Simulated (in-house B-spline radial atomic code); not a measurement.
The outermost shell (largest non-relativistic mean radius) with and without relativity; Dirac values are averaged over j. Computed with a radial B-spline atomic code at the basis-set limit: non-relativistic Hartree-Fock and Dirac-Hartree-Fock, averages of the configuration (point nuclei without relativity, finite nuclei with it).

| ion | configuration | outermost shell | radius non-relativistic (bohr) | radius Dirac (bohr) | radius change (%) | level non-relativistic (eV) | level Dirac (eV) | spin-orbit splitting (eV) |
| --- | --- | --- | --- | --- | --- | --- | --- | --- |
| Al3+ | [He] 2s2 2p6 | 2s | 0.61938 | 0.6176 | -0.28669 | -167.378 | -167.93 | - |
| Sc3+ | [Ne] 3s2 3p6 | 3p | 1.136 | 1.1344 | -0.14478 | -73.595 | -73.629 | 0.57797 |
| Cr3+ | [Ar] 3d3 | 3d | 1.0915 | 1.0957 | 0.38854 | -48.712 | -48.439 | 0.099307 |
| Rb3+ | [Ar] 3d10 4s2 4p4 | ? | ? | ? | ? | ? | ? | ? |
| Tc3+ | [Kr] 4d4 | ? | ? | ? | ? | ? | ? | ? |
| Ce3+ | [Xe] 4f1 | 5p | 1.7511 | 1.725 | -1.4863 | -51.188 | -51.775 | 3.0737 |
| Pr3+ | [Xe] 4f2 | 5p | 1.7176 | 1.6889 | -1.6685 | -52.224 | -52.953 | 3.3279 |
| Sm3+ | [Xe] 4f5 | 5p | 1.6298 | 1.5945 | -2.1695 | -55.089 | -56.225 | 4.1548 |
| Dy3+ | [Xe] 4f9 | ? | ? | ? | ? | ? | ? | ? |
| Yb3+ | [Xe] 4f13 | 5p | 1.4515 | 1.4005 | -3.5098 | -61.799 | -64.203 | 7.0112 |
| Ac3+ | [Xe] 4f14 5d10 6s2 6p6 | 6p | 1.9921 | 1.9205 | -3.5924 | -45.547 | -46.936 | 7.7046 |
| Rf3+ | [Rn] 5f14 7s1 | 7s | 3.2751 | 2.7935 | -14.705 | -26.044 | -30.696 | - |

Problem. Fill in the row of Rb3+.

Solution. outermost shell: 4p; radius non-relativistic (bohr): 1.5908; radius Dirac (bohr): 1.5824; radius change (%): -0.52878; level non-relativistic (eV): -52.944; level Dirac (eV): -53.098; spin-orbit splitting (eV): 1.099.

Problem. Fill in the row of Tc3+.

Solution. outermost shell: 4d; radius non-relativistic (bohr): 1.5015; radius Dirac (bohr): 1.5144; radius change (%): 0.85594; level non-relativistic (eV): -42.085; level Dirac (eV): -41.534; spin-orbit splitting (eV): 0.32498.

Problem. Fill in the row of Dy3+.

Solution. outermost shell: 5p; radius non-relativistic (bohr): 1.5329; radius Dirac (bohr): 1.4897; radius change (%): -2.8222; level non-relativistic (eV): -58.563; level Dirac (eV): -60.281; spin-orbit splitting (eV): 5.4471.

Cost: 24 timed runs behind this took 0.02 to 3.3 s of wall time each (median 0.41 s), on one thread (processor not recorded).
